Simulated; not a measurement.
`B[Se]C=O` + `C=C(O)[SiH3]` → `C=C(O)[SiH2]C=O` + `B[SeH]`  (formal exchange of groups at a C–Se bond)

Isolated molecules relaxed with PBE0-D4/def2-TZVP; ΔE leaves out vibrations. CBS: MP2 limit from def2 TZ/QZ plus the TZ coupled-cluster correction, frozen cores. DFT in def2-TZVPP. HSE06 is defined as in plane-wave codes. For Se outer-core shells are correlated without core-valence functions, which leaves a few kJ/mol of doubt a bond. Scalar relativity is left out up to krypton. Each species was taken in one conformer, which may not be the lowest.

`B[Se]C=O`:

Cartesian coordinates in Å:
```
B 0.127 -1.407 -0.187
Se 1.287 0.027 0.261
C -0.069 1.441 0.204
O 0.161 2.581 0.422
H 0.584 -2.502 -0.262
H -1.027 -1.171 -0.382
H -1.064 1.031 -0.056
```

`C=C(O)[SiH3]`:

Cartesian coordinates in Å:
```
C 0.342 -1.422 -0.682
C -0.148 -0.527 0.174
O -0.869 -0.963 1.251
Si 0.136 1.310 -0.074
H 0.180 -2.485 -0.541
H 0.916 -1.100 -1.540
H -1.162 -0.221 1.785
H -1.173 2.011 -0.181
H 0.938 1.523 -1.302
H 0.839 1.875 1.110
```

`C=C(O)[SiH2]C=O`:

Cartesian coordinates in Å:
```
C 0.542 1.393 -1.281
C -0.086 0.301 -0.847
O -0.363 -0.786 -1.620
Si -0.649 0.086 0.928
C 0.285 -1.414 1.698
O 0.737 -1.391 2.815
H 0.878 1.498 -2.311
H 0.735 2.218 -0.609
H -0.033 -0.641 -2.515
H -2.100 -0.239 0.961
H -0.347 1.311 1.704
H 0.401 -2.335 1.077
```

`B[SeH]`:

Z-matrix (Å, degrees):
```
B
Se 1 1.899
H 1 1.189 2 121.0
H 1 1.191 2 115.7 3 180.0
H 2 1.470 1 97.7 3 0.0
```

CCSD(T)/CBS gives +0.12 eV.

Q: Another level gave +0.18 eV. Which?
A. CCSD/def2-TZVPP
B. HSE06/def2-TZVPP
C. RPA@PBE/def2-TZVPP
D. r2SCAN-D4/def2-TZVPP

A: B. HSE06 0.18, r2SCAN-D4 0.23, RPA@PBE/def2-TZVPP 0.12, CCSD/def2-TZVPP 0.08 eV.

Q: What do rigid-rotor, harmonic-oscillator terms from PBE0-D4/def2-TZVP frequencies (298.15 K, 1 bar) make of the CCSD(T)/CBS value? (An estimate is asked.)

A: the program gave: ΔZPE = -0.02 eV, ΔH = +0.11 eV, ΔS = 3 J/(mol·K), ΔG = +0.10 eV. Modes under 50 cm⁻¹ make the entropy rough.

Largest T1 diagnostic among the species: 0.016.

In def2-TZVPP, CCSD(T) changes the Hartree–Fock value by +0.14 eV (the triples alone add +0.05 eV) and MP2 changes it by +0.20 eV. From r2SCAN to r2SCAN0 (25 % exact exchange), in def2-TZVPP and without D4, ΔE moves by −0.06 eV. Leaving LDA and LC-ωPBE aside and taking each functional with its dispersion term where it has one, the values, not all of them listed here, spread over 0.17 eV, from BHLYP-D4 to revPBE-D4.

CCSD(T)/CBS has its own doubt, a few kJ/mol and more with outer-core shells, so smaller differences from it don't rank the levels.

Wall times of runs on species here (5 to 12 atoms): revPBE-D4/def2-TZVPP single point (4 runs), 1 to 2.9 s each; PBE0-D4/def2-TZVPP single point (4 runs), 1.2 to 4.1 s each; LC-wPBE/def2-TZVPP single point (3 runs), 2.6 to 3.5 s each; r2SCAN-D4/def2-TZVPP single point (4 runs), 2.5 to 7.5 s each; PBE0-D4/def2-TZVP relaxation (4 runs), 9.5 s to 1.8 min each; PBE0-D4/def2-TZVP vibrational analysis (4 runs), 31 s to 2.1 min each. They ran on 2 to 4 threads of Arm Neoverse V1 or Arm Neoverse V2 (where recorded). Some hosts were shared, and the program was a development build.
